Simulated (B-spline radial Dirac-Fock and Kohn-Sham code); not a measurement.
Form factor and incoherent scattering function of No⁹⁺

System: the No⁹⁺ ion, [Rn] 5f7.

Input of the calculation (task.json; shells as n, l, electrons):

```json
{"items": [{
  "Z": 102,
  "q": 9,
  "cfg": [[1, 0, 2], [2, 0, 2], [2, 1, 6], [3, 0, 2], [3, 1, 6], [3, 2, 10], [4, 0, 2], [4, 1, 6], [4, 2, 10], [4, 3, 14], [5, 0, 2], [5, 1, 6], [5, 2, 10], [5, 3, 7], [6, 0, 2], [6, 1, 6]],
  "A": 259,
  "rrms": 5.8989,
  "do": ["scatter"],
  "s": [0.0, 0.05, 0.1, 0.15, 0.2, 0.25, 0.3, 0.35, 0.4, 0.45, 0.5, 0.6, 0.7, 0.8, 0.9, 1.0, 1.1, 1.2, 1.4, 1.6, 1.8, 2.0, 2.5, 3.0, 3.5, 4.0, 5.0, 6.0],
  "pz": [0, 0.1, 0.2, 0.3, 0.4, 0.5, 0.6, 0.8, 1.0, 1.2, 1.4, 1.6, 1.8, 2.0, 2.5, 3.0, 4.0, 5.0, 7.0, 10.0, 15.0, 20.0, 30.0, 40.0, 60.0, 100.0],
  "hv_scatter": [5000, 10000, 17479.3, 20000, 30000, 50000, 100000, 500000]
}]}
```

Launch: `python xray_run.py task.json out`

Calculated with a radial finite-basis atomic code, using Dirac-Fock orbitals of the configuration average with a finite nucleus. f₀ is the Fourier transform of the spherical electron density, S the Waller-Hartree incoherent function, and s = sin θ/λ.

| s (Å⁻¹) | f₀ | S |
| --- | --- | --- |
| 0 | 93.000 | 0.000 |
| 0.05 | 92.412 | 0.559 |
| 0.1 | 90.706 | 2.105 |
| 0.15 | 88.043 | 4.314 |
| 0.2 | 84.658 | 6.834 |
| 0.25 | 80.813 | 9.415 |
| 0.3 | 76.762 | 11.945 |
| 0.35 | 72.715 | 14.397 |
| 0.4 | 68.823 | 16.766 |
| 0.45 | 65.180 | 19.037 |
| 0.5 | 61.826 | 21.189 |
| 0.6 | 55.981 | 25.110 |
| 0.7 | 51.112 | 28.640 |
| 0.8 | 46.977 | 31.940 |
| 0.9 | 43.396 | 35.061 |
| 1 | 40.253 | 37.994 |
| 1.1 | 37.469 | 40.740 |
| 1.2 | 34.979 | 43.301 |
| 1.4 | 30.670 | 47.833 |
| 1.6 | 27.005 | 51.560 |
| 1.8 | 23.834 | 54.647 |
| 2 | 21.131 | 57.331 |
| 2.5 | 16.371 | 63.134 |
| 3 | 13.758 | 68.068 |
| 3.5 | 12.066 | 72.091 |
| 4 | 10.581 | 75.204 |
| 5 | 7.908 | 79.516 |
| 6 | 6.112 | 82.449 |

f₀ starts at the number of electrons, 93, and has fallen to half at s ≈ 0.81 Å⁻¹. The sum of ⟨r²⟩ over the electrons is 32.18 bohr².
